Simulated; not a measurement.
Species: the francium ion Fr39+. Configuration: [Kr] 4d10 4f2. Method: scalar-relativistic Kohn-Sham, PBEsol, spin-polarised, spherical densities, point nucleus; open shells are filled with parallel spins first (spin-orbit coupling, left out, can overturn this in heavy ions); computed with a radial shooting solver on a logarithmic mesh with Libxc functionals.

Unscreened Slater integrals over Kohn-Sham orbitals (eV). They are taken over the spin-up orbitals.

F0(4f,4f): 74.829
F2(4f,4f): 40.036
F4(4f,4f): 26.234
F6(4f,4f): 19.230
F0(4f,4d): 71.345
F2(4f,4d): 35.629
F4(4f,4d): 23.161
G1(4f,4d): 36.544
G3(4f,4d): 25.251
G5(4f,4d): 18.568
F0(4f,4p): 71.565
F2(4f,4p): 36.209
G2(4f,4p): 28.767
G4(4f,4p): 21.125
F0(4f,4s): 73.598
G3(4f,4s): 26.130
F0(4d,4d): 69.496
F2(4d,4d): 35.442
F4(4d,4d): 24.108
F0(4d,4p): 69.613
F2(4d,4p): 35.702
G1(4d,4p): 44.536
G3(4d,4p): 28.474
F0(4d,4s): 71.298
G2(4d,4s): 35.616
F0(4p,4p): 69.914
F2(4p,4p): 36.438
F0(4p,4s): 71.577
G1(4p,4s): 48.152
F0(4s,4s): 73.437

Derived for the open shells (J is the average intra-shell exchange parameter used in DFT+U). 4f: F4/F2 = 0.655, F6/F2 = 0.480, J = (286 F2 + 195 F4 + 250 F6)/6435 = 3.321 eV.

The calculation behind this took 0.28 s on one thread (processor not recorded).
